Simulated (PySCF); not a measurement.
PySCF job for Zn(SH)(SMe) (CH4S2Zn), SMILES C[S][Zn][SH], PBE/def2-TZVP. The structure is a stationary point at PBE0-D3(BJ)/def2-SVP. Other conformers were not sampled.

```python
import numpy as np
from pyscf import gto, scf, dft, lo
from pyscf.data import radii
from pyscf.prop.polarizability import rks as pol

mol = gto.M(
    atom='''
    Zn   -0.17168223    0.20635361    0.25932647
    S    -1.69770156    1.75035943    0.42384972
    H    -2.69485537    0.84117688    0.52039435
    S     1.35874188   -1.32678779    0.09605809
    C     1.45949749   -1.51364755   -1.72146272
    H     0.51139373   -1.85660105   -2.15848558
    H     2.22025291   -2.28316581   -1.91352221
    H     1.78004534   -0.58727947   -2.21792941
    ''',
    basis='def2-TZVP',
    charge=0,
    spin=0,
    max_memory=1600,
    verbose=4,
)
mf = dft.RKS(mol, xc='pbe').density_fit(auxbasis='def2-universal-jkfit')
mf.grids.level = 3
mf.conv_tol = 1e-10
mf.max_cycle = 100
mf.kernel()
mf.analyze()

# [left out here: the lines that compute and print the populations, bond orders and multipoles]
```

Log of the run:

```
[...]
MO #77  energy= 0.634663691045389  occ= 0
MO #78  energy= 0.656327419048921  occ= 0
MO #79  energy= 0.732010017376485  occ= 0
MO #80  energy= 0.757854436273483  occ= 0
MO #81  energy= 0.785006067088911  occ= 0
MO #82  energy= 0.887716963773953  occ= 0
MO #83  energy= 0.901268138109825  occ= 0
MO #84  energy= 0.908236640652921  occ= 0
MO #85  energy= 0.947016743651531  occ= 0
MO #86  energy= 1.07275050538276   occ= 0
MO #87  energy= 1.11158366663727   occ= 0
MO #88  energy= 1.1202336490711    occ= 0
MO #89  energy= 1.15837046672251   occ= 0
MO #90  energy= 1.25786597309808   occ= 0
MO #91  energy= 1.30427293068903   occ= 0
MO #92  energy= 1.36716022791069   occ= 0
MO #93  energy= 1.38527487472869   occ= 0
MO #94  energy= 1.39364660648789   occ= 0
MO #95  energy= 1.40152853026754   occ= 0
MO #96  energy= 1.40822889673506   occ= 0
MO #97  energy= 1.42220988736313   occ= 0
MO #98  energy= 1.43703033760747   occ= 0
MO #99  energy= 1.46094020564229   occ= 0
MO #100 energy= 1.46425750802283   occ= 0
MO #101 energy= 1.47608701671108   occ= 0
MO #102 energy= 1.48564199488608   occ= 0
MO #103 energy= 1.51777785330696   occ= 0
MO #104 energy= 1.55369389154321   occ= 0
MO #105 energy= 1.566272258993     occ= 0
MO #106 energy= 1.57120855201576   occ= 0
MO #107 energy= 1.5829933177558    occ= 0
MO #108 energy= 1.58808728670978   occ= 0
MO #109 energy= 1.60629437608072   occ= 0
MO #110 energy= 1.61184619054544   occ= 0
MO #111 energy= 1.6170270240352    occ= 0
MO #112 energy= 1.638321917535     occ= 0
MO #113 energy= 1.64612621999175   occ= 0
MO #114 energy= 1.67465575124325   occ= 0
MO #115 energy= 1.68994033543743   occ= 0
MO #116 energy= 1.75361136907038   occ= 0
MO #117 energy= 1.77488919612301   occ= 0
MO #118 energy= 1.78546014173755   occ= 0
MO #119 energy= 1.80029146529226   occ= 0
MO #120 energy= 1.82337589530165   occ= 0
MO #121 energy= 1.88847258569695   occ= 0
MO #122 energy= 1.90324716131396   occ= 0
MO #123 energy= 1.93526980302894   occ= 0
MO #124 energy= 1.97349311437683   occ= 0
MO #125 energy= 2.02252504801487   occ= 0
MO #126 energy= 2.06316225514258   occ= 0
MO #127 energy= 2.08558581501121   occ= 0
MO #128 energy= 2.09802753272688   occ= 0
MO #129 energy= 2.13776005035517   occ= 0
MO #130 energy= 2.20279261244627   occ= 0
MO #131 energy= 2.21486239992331   occ= 0
MO #132 energy= 2.23618971918557   occ= 0
MO #133 energy= 2.26347464626735   occ= 0
MO #134 energy= 2.45081229858248   occ= 0
MO #135 energy= 2.46092298835983   occ= 0
MO #136 energy= 2.4720872057672    occ= 0
MO #137 energy= 2.50271138041743   occ= 0
MO #138 energy= 2.51510196382295   occ= 0
MO #139 energy= 2.59933015845174   occ= 0
MO #140 energy= 2.68535292335847   occ= 0
MO #141 energy= 2.69409044963473   occ= 0
MO #142 energy= 2.83788725387425   occ= 0
MO #143 energy= 2.86552818925584   occ= 0
MO #144 energy= 2.94070746624575   occ= 0
MO #145 energy= 2.9773001603703    occ= 0
MO #146 energy= 3.2183885243001    occ= 0
MO #147 energy= 3.25974021930362   occ= 0
MO #148 energy= 3.28451557532596   occ= 0
MO #149 energy= 3.41604834824512   occ= 0
MO #150 energy= 3.44936777006986   occ= 0
MO #151 energy= 3.47930108663926   occ= 0
MO #152 energy= 3.49421240761126   occ= 0
MO #153 energy= 4.0367081037354    occ= 0
MO #154 energy= 4.06850206579517   occ= 0
MO #155 energy= 4.1157284796031    occ= 0
MO #156 energy= 4.25878136000746   occ= 0
MO #157 energy= 4.61705594625964   occ= 0
MO #158 energy= 4.63571338627168   occ= 0
MO #159 energy= 4.75242495540334   occ= 0
MO #160 energy= 4.77184774551992   occ= 0
MO #161 energy= 5.31424647899977   occ= 0
MO #162 energy= 6.33672617294004   occ= 0
MO #163 energy= 6.33681328205511   occ= 0
MO #164 energy= 6.33999379712764   occ= 0
MO #165 energy= 6.34088388589847   occ= 0
MO #166 energy= 6.35226497401138   occ= 0
MO #167 energy= 6.35302338878953   occ= 0
MO #168 energy= 6.40966231353861   occ= 0
MO #169 energy= 8.68784634587149   occ= 0
MO #170 energy= 8.72091189131179   occ= 0
MO #171 energy= 8.75274755794108   occ= 0
MO #172 energy= 8.83900013505525   occ= 0
MO #173 energy= 9.0180144982487    occ= 0
MO #174 energy= 9.13869413195371   occ= 0
MO #175 energy= 18.4111977804884   occ= 0
MO #176 energy= 18.7611366810881   occ= 0
MO #177 energy= 21.8261753395946   occ= 0
 ** Mulliken pop on meta-lowdin orthogonal AOs  **
 ** Mulliken pop  **
pop of  0 Zn 1s           1.99998
pop of  0 Zn 2s           1.99970
pop of  0 Zn 3s           1.99926
pop of  0 Zn 4s           0.88483
pop of  0 Zn 5s           0.01319
pop of  0 Zn 6s           0.00120
pop of  0 Zn 2px          1.99996
pop of  0 Zn 2py          1.99996
pop of  0 Zn 2pz          1.99996
pop of  0 Zn 3px          1.99996
pop of  0 Zn 3py          1.99995
pop of  0 Zn 3pz          1.99996
pop of  0 Zn 4px          0.02989
pop of  0 Zn 4py          0.02772
pop of  0 Zn 4pz          0.03573
pop of  0 Zn 5px          0.01030
pop of  0 Zn 5py          0.00995
pop of  0 Zn 5pz          0.00303
pop of  0 Zn 6px          0.00045
pop of  0 Zn 6py          0.00027
pop of  0 Zn 6pz          0.00043
pop of  0 Zn 3dxy         1.96222
pop of  0 Zn 3dyz         1.99460
pop of  0 Zn 3dz^2        1.98614
pop of  0 Zn 3dxz         1.99462
pop of  0 Zn 3dx2-y2      1.99347
pop of  0 Zn 4dxy         0.00147
pop of  0 Zn 4dyz         0.00097
pop of  0 Zn 4dz^2        0.00078
pop of  0 Zn 4dxz         0.00114
pop of  0 Zn 4dx2-y2      0.00173
pop of  0 Zn 5dxy         0.00168
pop of  0 Zn 5dyz         0.00192
pop of  0 Zn 5dz^2        0.00169
pop of  0 Zn 5dxz         0.00221
pop of  0 Zn 5dx2-y2      0.00240
pop of  0 Zn 6dxy         0.00059
pop of  0 Zn 6dyz         0.00022
pop of  0 Zn 6dz^2        0.00032
pop of  0 Zn 6dxz         0.00040
pop of  0 Zn 6dx2-y2      0.00043
pop of  0 Zn 4f-3         0.00000
pop of  0 Zn 4f-2         0.00000
pop of  0 Zn 4f-1         0.00000
pop of  0 Zn 4f+0         0.00000
pop of  0 Zn 4f+1         0.00000
pop of  0 Zn 4f+2         0.00000
pop of  0 Zn 4f+3         0.00000
pop of  1 S 1s            1.99999
pop of  1 S 2s            1.99962
pop of  1 S 3s            1.80713
pop of  1 S 4s            0.00534
pop of  1 S 5s            0.00022
pop of  1 S 2px           1.99981
pop of  1 S 2py           1.99983
pop of  1 S 2pz           1.99987
pop of  1 S 3px           1.32143
pop of  1 S 3py           1.51631
pop of  1 S 3pz           1.93614
pop of  1 S 4px           0.00665
pop of  1 S 4py           0.00203
pop of  1 S 4pz           0.00500
pop of  1 S 5px           0.00060
pop of  1 S 5py           0.00084
pop of  1 S 5pz           0.00011
pop of  1 S 6px           0.00016
pop of  1 S 6py           0.00016
pop of  1 S 6pz           0.00071
pop of  1 S 3dxy          0.01633
pop of  1 S 3dyz          0.00627
pop of  1 S 3dz^2         0.00657
pop of  1 S 3dxz          0.00096
pop of  1 S 3dx2-y2       0.00532
pop of  1 S 4dxy          0.00109
pop of  1 S 4dyz          0.00080
pop of  1 S 4dz^2         0.00049
pop of  1 S 4dxz          0.00027
pop of  1 S 4dx2-y2       0.00090
pop of  1 S 4f-3          0.00038
pop of  1 S 4f-2          0.00010
pop of  1 S 4f-1          0.00057
pop of  1 S 4f+0          0.00054
pop of  1 S 4f+1          0.00038
pop of  1 S 4f+2          0.00002
pop of  1 S 4f+3          0.00012
pop of  2 H 1s            0.87453
pop of  2 H 2s            0.00716
pop of  2 H 3s            0.00136
pop of  2 H 2px           0.00222
pop of  2 H 2py           0.00209
pop of  2 H 2pz           0.00097
pop of  3 S 1s            1.99999
pop of  3 S 2s            1.99962
pop of  3 S 3s            1.80669
pop of  3 S 4s            0.00508
pop of  3 S 5s            0.00023
pop of  3 S 2px           1.99985
pop of  3 S 2py           1.99985
pop of  3 S 2pz           1.99980
pop of  3 S 3px           1.74447
pop of  3 S 3py           1.73723
pop of  3 S 3pz           1.15440
pop of  3 S 4px           0.00468
pop of  3 S 4py           0.00499
pop of  3 S 4pz           0.00391
pop of  3 S 5px           0.00069
pop of  3 S 5py           0.00067
pop of  3 S 5pz           0.00052
pop of  3 S 6px           0.00041
pop of  3 S 6py           0.00040
pop of  3 S 6pz           0.00020
pop of  3 S 3dxy          0.01082
pop of  3 S 3dyz          0.00349
pop of  3 S 3dz^2         0.01059
pop of  3 S 3dxz          0.00359
pop of  3 S 3dx2-y2       0.00532
pop of  3 S 4dxy          0.00110
pop of  3 S 4dyz          0.00039
pop of  3 S 4dz^2         0.00043
pop of  3 S 4dxz          0.00038
pop of  3 S 4dx2-y2       0.00100
pop of  3 S 4f-3          0.00063
pop of  3 S 4f-2          0.00026
pop of  3 S 4f-1          0.00015
pop of  3 S 4f+0          0.00030
pop of  3 S 4f+1          0.00012
pop of  3 S 4f+2          0.00006
pop of  3 S 4f+3          0.00063
pop of  4 C 1s            1.99985
pop of  4 C 2s            1.07729
pop of  4 C 3s            0.00259
pop of  4 C 4s            0.00208
pop of  4 C 5s            0.00013
pop of  4 C 2px           1.16103
pop of  4 C 2py           1.15977
pop of  4 C 2pz           0.98106
pop of  4 C 3px           0.00190
pop of  4 C 3py           0.00190
pop of  4 C 3pz           0.00222
pop of  4 C 4px           0.00033
pop of  4 C 4py           0.00032
pop of  4 C 4pz           0.00076
pop of  4 C 3dxy          0.00111
pop of  4 C 3dyz          0.00116
pop of  4 C 3dz^2         0.00219
pop of  4 C 3dxz          0.00112
pop of  4 C 3dx2-y2       0.00092
pop of  4 C 4dxy          0.00019
pop of  4 C 4dyz          0.00026
pop of  4 C 4dz^2         0.00010
pop of  4 C 4dxz          0.00025
pop of  4 C 4dx2-y2       0.00015
pop of  4 C 4f-3          0.00049
pop of  4 C 4f-2          0.00014
pop of  4 C 4f-1          0.00015
pop of  4 C 4f+0          0.00113
pop of  4 C 4f+1          0.00007
pop of  4 C 4f+2          0.00002
pop of  4 C 4f+3          0.00047
pop of  5 H 1s            0.86285
pop of  5 H 2s            0.00397
pop of  5 H 3s            0.00269
pop of  5 H 2px           0.00050
pop of  5 H 2py           0.00011
pop of  5 H 2pz           0.00020
pop of  6 H 1s            0.85193
pop of  6 H 2s            0.00442
pop of  6 H 3s            0.00269
pop of  6 H 2px           0.00031
pop of  6 H 2py           0.00031
pop of  6 H 2pz           0.00008
pop of  7 H 1s            0.86223
pop of  7 H 2s            0.00398
pop of  7 H 3s            0.00270
pop of  7 H 2px           0.00010
pop of  7 H 2py           0.00049
pop of  7 H 2pz           0.00022
 [note: PySCF takes these on meta-Lowdin orbitals]
 ** Mulliken atomic charges  **
charge of    0Zn =      1.03530
charge of    1S =     -0.64308
charge of    2H =      0.11168
charge of    3S =     -0.50296
charge of    4C =     -0.40115
charge of    5H =      0.12967
charge of    6H =      0.14026
charge of    7H =      0.13027
Dipole moment(X, Y, Z, Debye): -0.18173, -0.83673, -1.35562
Mulliken charges [ 0.2789 -0.3236  0.1605 -0.2095 -0.3404  0.1443  0.1444  0.1453] spin [0. 0. 0. 0. 0. 0. 0. 0.]
lowdin charges [-0.1681  0.0238  0.0681  0.258  -0.5236  0.1125  0.1163  0.1129] spin [0. 0. 0. 0. 0. 0. 0. 0.]
meta_lowdin charges [ 1.0353 -0.6431  0.1117 -0.503  -0.4012  0.1297  0.1403  0.1303] spin [0. 0. 0. 0. 0. 0. 0. 0.]
IAO charges [ 1.1744 -0.7034  0.1048 -0.5486 -0.5122  0.1575  0.1694  0.1581] spin [0. 0. 0. 0. 0. 0. 0. 0.]
bond order Zn1-S2: Mayer 1.151, Wiberg (Lowdin) 1.684
bond order Zn1-H3: Mayer 0.014, Wiberg (Lowdin) 0.111
bond order S2-H3: Mayer 0.939, Wiberg (Lowdin) 1.003
bond order Zn1-S4: Mayer 1.169, Wiberg (Lowdin) 1.554
bond order Zn1-C5: Mayer 0.025, Wiberg (Lowdin) 0.187
bond order S4-C5: Mayer 1.019, Wiberg (Lowdin) 1.481
bond order C5-H6: Mayer 0.956, Wiberg (Lowdin) 0.937
bond order C5-H7: Mayer 0.950, Wiberg (Lowdin) 0.931
bond order C5-H8: Mayer 0.957, Wiberg (Lowdin) 0.937
dipole / D [-0.1817 -0.8367 -1.3556] traceless quadrupole (Buckingham) / D A [[ 1.3438  5.311  -3.8348]
 [ 5.311  -4.9225  2.7748]
 [-3.8348  2.7748  3.5787]]
ESP charges [ 0.4921 -0.3895  0.1413 -0.3432 -0.2569  0.0801  0.1696  0.1065]
Isotropic polarizability 81.3372898917
Polarizability anisotropy 16.2856387078
 [note: PySCF takes this from the diagonal elements alone, so it depends on the axes; the off-diagonal elements are large here (xy = -27.5 bohr^3) and the rotationally invariant anisotropy is much larger]
```

The calculation finished and met its thresholds.

Cost: about 70 core-seconds (a rough figure).
